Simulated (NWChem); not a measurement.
|  | SMILES | formula | geometry optimised at |
|---|---|---|---|
| A | [CH3][Al]([O][SiH3])[O][SiH3] | CH9AlO2Si2 | B3LYP/6-31G* (spherical d) |
| B | O=C[SiH2][SiH3] | CH6OSi2 | PBE0/def2-SVP |
| C | C=C(F)[SiH2]O | C2H5FOSi | B3LYP/6-31G* (spherical d) |
| D | C([SiH2]Cl)C#N | C2H4ClNSi | PBE0/def2-SVP |

Q: Rank by dipole moment, lowest first, as NWChem gives it at PW91/def2-SVP. Flexible species stand in one conformer each, which need not be the lowest.

A: C (0.21 D), A (1.07 D), B (1.80 D), D (3.95 D)
